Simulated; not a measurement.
`BCC(C)=S` and `BCC(O)=S` differ in one atom or group.

PBE0-D4/def2-TZVP geometries, multiplicity 1. Each molecule was computed in one conformer, which needn't be the lowest.

| property | `BCC(C)=S` |
| --- | --- |
| HOMO energy (PBE0/def2-TZVPP) / eV | -6.25 |
| HOMO–LUMO gap (PBE0/def2-TZVPP) / eV | 4.44 |
| HOMO energy (ωB97M-V/def2-TZVPP) / eV | -8.48 |
| LUMO energy (PBE/def2-TZVPP) / eV | -2.78 |
| HOMO–LUMO gap (PBE/def2-TZVPP) / eV | 2.27 |
| size of the dipole moment (B3LYP/def2-TZVPP) / D | 2.86 |

Problem. Give the same properties after the change, and the shifts. (Estimate.)

Solution. The calculation gave: 
| property | `BCC(O)=S` | shift |
| --- | --- | --- |
| HOMO energy (PBE0/def2-TZVPP) / eV | -6.46 | -0.21 |
| HOMO–LUMO gap (PBE0/def2-TZVPP) / eV | 4.31 | -0.13 |
| HOMO energy (ωB97M-V/def2-TZVPP) / eV | -8.65 | -0.17 |
| LUMO energy (PBE/def2-TZVPP) / eV | -3.12 | -0.34 |
| HOMO–LUMO gap (PBE/def2-TZVPP) / eV | 2.16 | -0.11 |
| size of the dipole moment (B3LYP/def2-TZVPP) / D | 4.05 | 1.19 |

With PBE0 the HOMO falls by 0.21 eV and the LUMO falls by 0.34 eV, so the gap narrows by about 0.13 eV. PBE moves the HOMO by -0.24 eV and ωB97M-V by -0.17 eV. Dipoles are sizes alone; their direction can turn.

B3LYP here is the variant with VWN-RPA as its local correlation; programs differ in this.

Positive LUMOs are unbound, so they and the gaps depend on the basis.

Wall-clock times of runs on species here (10 to 12 atoms): PBE0-D4/def2-TZVPP single point (2 runs), 2.6 to 3.5 s each; wB97M-V/def2-TZVPP single point (2 runs), 10 to 14 s each; PBE0-D4/def2-TZVP relaxation (2 runs), 34 to 52 s each. They ran on 4 threads of Arm Neoverse V1. The hosts were shared, so the times are rough. The program was a development build.
